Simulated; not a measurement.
An elementary step

Start structure (CH$_{9}$BFN, closed shell), relaxed at PBE0-D4/def2-TZVP:

```
13
angstrom
B -1.1912 -0.0920 -0.3176
C -0.4557 -1.4862 -0.5932
H -2.3982 -0.1216 -0.3296
H -0.7535 0.8436 -0.9930
H 0.2828 0.7938 1.0277
F -0.8151 0.3378 1.1720
H 1.1667 1.2809 -0.3692
N 1.3375 1.2335 0.6352
H -0.6821 -1.8272 -1.6097
H 0.6417 -1.4491 -0.5241
H -0.7913 -2.2755 0.0877
H 2.1097 0.6045 0.8214
H 1.5487 2.1577 0.9926
```

The step: CH₅BF ([CH3][BH2][F]) + NH₄ → BNH₅F ([NH3][BH2][F]) + CH₄; bonds formed: B1–N8, C2–H7; bonds broken: B1–C2, H7–N8. Computed with an electronic-structure code (basis: def2-TZVPP and def2-QZVPP); correlated methods freeze the cores. Extrapolation: Hartree–Fock as exp(−7.88 √X), correlation as X^−2.97. Energies below are by CCSD(T) at an estimated basis limit (MP2 extrapolated from triple and quadruple zeta, plus CCSD(T) − MP2 in triple zeta).

(1) What are the electronic barrier and the energy of the step, from the start structure to the end structure? (To be estimated.)

T1 diagnostic: at most 0.010.

Answers

(1) The calculation gives: Barrier 70.2 kJ/mol; step energy -156.6 kJ/mol (downhill); reverse barrier, their difference, 226.8 kJ/mol. Barrier and step energy count from the start structure, the reverse barrier from the end structure.

The saddle point: One imaginary mode of 1118i cm⁻¹.
```json
{"pair": "B1–N8", "start (Å)": "3.01", "saddle (Å)": "2.72", "end (Å)": "1.65"}
{"pair": "C2–H7", "start (Å)": "3.22", "saddle (Å)": "1.41", "end (Å)": "1.09"}
{"pair": "B1–C2", "start (Å)": "1.60", "saddle (Å)": "1.81", "end (Å)": "3.83"}
{"pair": "H7–N8", "start (Å)": "1.02", "saddle (Å)": "1.34", "end (Å)": "3.39"}
```

Zero-point energy (harmonic, PBE0-D4): ZPE is 284.2 kJ/mol at the start and 279.4 kJ/mol at the saddle, so the barrier goes from 70.2 to 65.4 kJ/mol.

Labels in which every atom is bracketed show which atoms are joined, not bond orders.

For scale, one of the runs: CCSD(T)/def2-TZVPP, 250 basis functions, launched by `dft run in.yaml --threads 4 --pin off --events-out ev --progress --plain --max-ram 9574MiB`. Hardware: 4 CPU threads of an Arm Neoverse V2, shared host. Wall time 96 s; peak host memory 5.7 GiB.
